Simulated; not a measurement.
Reactions of GaH3O2S, SMILES `[OH][Ga]([OH])[SH]`.

Calculated with an electronic-structure code (gas phase, PBE0-D4/def2-TZVP geometries, no zero-point term in ΔE). CCSD(T)/CBS adds triple-zeta CCSD(T) − MP2 to the extrapolated MP2 energy (def2 sets, frozen cores). This one scheme is used for every species. def2 core potentials past Kr. For Br, Ga, I, In, Se, Sn outer-core shells are correlated without core-valence functions, which leaves a few kJ/mol of doubt a bond. Scalar relativity is left out up to krypton. One conformer a species, not always the lowest. Close contacts that the SMILES don't draw, and that count in the energies: H···Si 1.63 Å in `O[SiH]1C[SiH2]1`.

```tsv
reaction	CCSD(T)/CBS(def2) (kcal/mol)
`[OH][Ga]([OH])[SH]` + `[OH][Sn][Br]` → `[OH][Ga]([SH])[Br]` + `[OH][Sn][OH]`	1.3
`[OH][Ga]([OH])[SH]` + HBr → `[OH][Ga]([OH])[Br]` + H₂S	-8.5
`[OH][Ga]([OH])[SH]` + `[F][Ga]([F])[F]` → `[OH][Ga]([OH])[F]` + `[F][Ga]([F])[SH]`	?
`[OH][Ga]([OH])[SH]` + `CC(C)C(N)=O` → `C[CH](C)[Ga]([OH])[OH]` + `NC(=O)S`	28.1
`[OH][Ga]([OH])[SH]` + `S[SiH]1C[SiH2]1` → `[OH][Ga]([SH])[SH]` + `O[SiH]1C[SiH2]1`	-7.4
`[OH][Ga]([OH])[SH]` + `[F][In]([F])[SeH]` → `[OH][Ga]([OH])[SeH]` + `[F][In]([F])[SH]`	?
`[OH][Ga]([OH])[SH]` + `C=C(C)I` → `[CH3][Ga]([OH])[OH]` + `C=C(S)I`	25.4
```

(1) Fill in the missing values. (Estimate.)

Largest T1 diagnostic: 0.018, for `[OH][Sn][OH]`.

Results:

(1) The calculation gave: `[OH][Ga]([OH])[SH]` + `[F][Ga]([F])[F]` → `[OH][Ga]([OH])[F]` + `[F][Ga]([F])[SH]`: -3.5 kcal/mol; `[OH][Ga]([OH])[SH]` + `[F][In]([F])[SeH]` → `[OH][Ga]([OH])[SeH]` + `[F][In]([F])[SH]`: +2.8 kcal/mol.

Wall-clock times of runs on species here (2 to 15 atoms): PBE0-D4/def2-TZVP relaxation (22 runs), 0.6 s to 2.6 min each on 2 to 4 threads, plus one NVIDIA H100 GPU for 3 of the runs; PBE0-D4/def2-TZVP vibrational analysis (19 runs), 2.9 s to 2.8 min each on 2 to 4 threads, plus one NVIDIA H100 GPU for 2 of the runs. They ran on various AMD EPYC, Arm Neoverse and Intel Xeon processors (where recorded). Some hosts and some GPUs were shared, and the program was a development build.
